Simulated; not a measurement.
Polarisabilities and homonuclear dispersion coefficients (atomic units). Level of theory: non-relativistic Kohn-Sham, exchange-only LDA, spin-unpolarised, spherical densities, point nucleus (a radial shooting solver on a logarithmic mesh with Libxc functionals). Response by self-consistent Sternheimer equations with the Hartree and adiabatic exchange-only LDA kernel. For heavy and open-shell atoms this level of theory can miss by tens of per cent. "Uncoupled" leaves out the induced potential. Quadrupole and octupole values are given only where no p, d or f shell is open. The Sternheimer factor gamma scales a distant field gradient at the nucleus by 1 - gamma.

species      configuration  alpha1 (bohr^3)  alpha1, uncoupled  alpha2 (bohr^5)  alpha3 (bohr^7)     C6     C8  Sternheimer gamma  recommended alpha1
In       [Kr] 4d10 5s2 5p1            97.24              142.7                -                -   1028      -                  -            65 +/- 4
Ge+      [Ar] 3d10 4s2 4p1            20.03              32.35                -                -  117.4      -                  -                   -
Ge       [Ar] 3d10 4s2 4p2            56.29              79.81                -                -  505.8      -                  -            40 +/- 1
Zn+          [Ar] 3d10 4s1            17.25              26.10            82.87            833.4  73.20   2041              -9.89                   -
Zr            [Kr] 4d2 5s2            128.0              276.6                -                -   1818      -                  -          112 +/- 13
Sn       [Kr] 4d10 5s2 5p2            74.01              113.4                -                -  840.2      -                  -            53 +/- 6
Cd           [Kr] 4d10 5s2            57.58              111.5            650.6            13350  537.5  33040              -20.6            46 +/- 2
Te3+     [Kr] 4d10 5s2 5p1            11.47              21.26                -                -  61.02      -                  -                   -
O+            [He] 2s2 2p3            2.718              3.647                -                -  5.614      -                  -                   -

Recommended values: Schwerdtfeger and Nagle, table of static dipole polarisabilities (2023 update), measured or computed.

Beside tabulated values, note that relativity, absent from the non-relativistic runs, is large for the heavy elements, and spin-unpolarised runs miss the spin-polarisation part of the exchange energy of open shells.

Time and hardware: 9 timed runs behind this took 0.27 to 1.3 s of wall time each (median 1.1 s), on one thread (processor not recorded).
